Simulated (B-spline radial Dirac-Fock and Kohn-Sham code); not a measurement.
**Core and valence levels of Fm³⁺**

System: the Fm³⁺ ion, [Rn] 5f10 6d1 (not the ground configuration); nuclear rms radius 5.8852 fm (A = 257).

Input of the calculation (task.json; shells as n, l, electrons):

```json
{"items": [{
  "Z": 100,
  "q": 3,
  "cfg": [[1, 0, 2], [2, 0, 2], [2, 1, 6], [3, 0, 2], [3, 1, 6], [3, 2, 10], [4, 0, 2], [4, 1, 6], [4, 2, 10], [4, 3, 14], [5, 0, 2], [5, 1, 6], [5, 2, 10], [5, 3, 10], [6, 0, 2], [6, 1, 6], [6, 2, 1]],
  "A": 257,
  "rrms": 5.8852,
  "do": ["binding"]
}]}
```

Run with: `python xray_run.py task.json out`

These are calculated numbers from a radial B-spline solver; the model is Dirac-Fock ΔSCF + Breit + QED. Correlation energy is missing from these numbers. Energies are counted from the vacuum level.

All terms are in eV, carry their sign (relaxation lowers the binding energy) and add up to the binding energy; ⟨r⟩ is the mean radius of the orbital in the initial state.

```
subshell  −ε (Koopmans)  relaxation    Breit  self-energy  vacuum polarisation  binding energy  ⟨r⟩ (bohr)
      1s       143068.3     -113.98  -645.23      -483.81               137.64        141962.9       0.012
      2s        27841.8      -68.50   -83.85       -84.08                23.44         27628.8       0.049
   2p1/2        26906.9      -75.03  -139.10       -11.24                 3.77         26685.3       0.040
   2p3/2        21055.1      -67.02   -68.80        -7.86                -0.65         20910.7       0.051
      3s         7331.0      -39.74   -17.22       -19.77                 5.57          7259.9       0.129
   3p1/2         6902.8      -41.60   -28.88        -3.19                 1.00          6830.1       0.121
   3p3/2         5513.1      -37.16   -13.35        -2.18                -0.20          5460.2       0.141
   3d3/2         4852.2      -41.24   -12.35         1.14                -0.23          4799.5       0.121
   3d5/2         4587.0      -39.85    -8.20         0.49                -0.21          4539.2       0.127
      4s         2031.3      -19.65    -4.17        -5.43                 1.54          2003.6       0.279
   4p1/2         1831.7      -19.93    -7.11        -0.78                 0.27          1804.2       0.276
   4p3/2         1450.1      -17.59    -2.79        -0.52                -0.07          1429.2       0.314
   4d3/2         1136.4      -18.07    -2.22         0.34                -0.07          1116.3       0.308
   4d5/2         1068.2      -17.41    -1.19         0.18                -0.07          1049.7       0.318
   4f5/2          654.7      -18.72    -0.22         0.32                -0.06           636.0       0.302
   4f7/2          636.0      -18.33     0.25         0.25                -0.05           618.1       0.307
      5s          512.1       -8.52    -1.00        -1.44                 0.41           501.6       0.571
   5p1/2          427.6       -8.20    -1.66        -0.17                 0.06           417.6       0.588
   5p3/2          329.5       -6.83    -0.53        -0.10                -0.02           322.0       0.666
   5d3/2          203.2       -6.00    -0.31         0.10                -0.02           196.9       0.729
   5d5/2          188.2       -5.61    -0.09         0.06                -0.02           182.5       0.755
      5f          48.15       -3.39     0.13         0.05                -0.01           44.93       1.034
      6s          105.5       -1.78    -0.19        -0.31                 0.09           103.3       1.247
   6p1/2          77.00       -1.52    -0.29        -0.03                 0.01           75.18       1.360
   6p3/2          58.98       -0.97    -0.07        -0.01                -0.01           57.93       1.589
      6d          29.41       -0.25     0.00         0.01                 0.00           29.17       2.289
```

For the deepest level, K (1s), the Breit terms make up -0.455 % of the binding energy, QED -0.244 % and orbital relaxation -0.080 %.

Spin-orbit splittings: 2p 5774.5 eV, 3p 1369.9 eV, 3d 260.3 eV, 4p 375.0 eV, 4d 66.61 eV, 4f 17.91 eV, 5p 95.65 eV, 5d 14.44 eV.
